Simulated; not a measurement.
Reactions of BBrH$_{4}$Si, SMILES `B[SiH2]Br`.

Isolated molecules relaxed with PBE0-D4/def2-TZVP; ΔE leaves out vibrations. CCSD(T)/CBS is the MP2 limit (def2-TZVPP, def2-QZVPP) plus CCSD(T) − MP2 in def2-TZVPP, frozen cores. This one scheme is used for every species. For Br, Se outer-core shells are correlated without core-valence functions, which leaves a few kJ/mol of doubt a bond. Scalar relativity is left out up to krypton. One conformer a species, not always the lowest. Close contacts that the SMILES don't draw, and that count in the energies: Cl···B 2.28 Å in `B[SiH2][SiH2]Cl`.

(1) Order these by ΔE at CCSD(T)/CBS, lowest first. (Estimate.)
A. `B[SiH2]Br` + `[SiH3]Cl` → `B[SiH2][SiH2]Cl` + HBr
B. `B[SiH2]Br` + `OBF` → `OB(F)[SiH2]Br` + BH₃
C. `B[SiH2]Br` + `BNC` → `BN(B)C` + `[SiH3]Br`
D. `B[SiH2]Br` → `BBr` + `[SiH2]`
E. `B[SiH2]Br` → BH₃ + `[SiH]Br`
F. `B[SiH2]Br` + HCl → `Cl[SiH2]Br` + BH₃
G. `B[SiH2]Br` + `N[SiH]([SiH3])S` → `BN[SiH]([SiH3])S` + `[SiH3]Br`
H. `B[SiH2]Br` + H₂Se → `[SeH][SiH2]Br` + BH₃

Largest T1 diagnostic: 0.014, for `[SiH2]`.

Results:

(1) G (-165.7 kJ/mol), C (-118.8 kJ/mol), F (-110.5 kJ/mol), H (-80.4 kJ/mol), B (+3.2 kJ/mol), A (+93.5 kJ/mol), E (+175.9 kJ/mol), D (+217.5 kJ/mol).

Wall times of runs on species here: CCSD(T)/def2-QZVPP single point (11 runs), 0.95 to 89 s each. They ran on 2 to 4 threads of AMD EPYC 7R13 or Arm Neoverse V1 (where recorded), plus one NVIDIA H100 GPU for one of the runs. Some shared hosts and GPUs; development build.
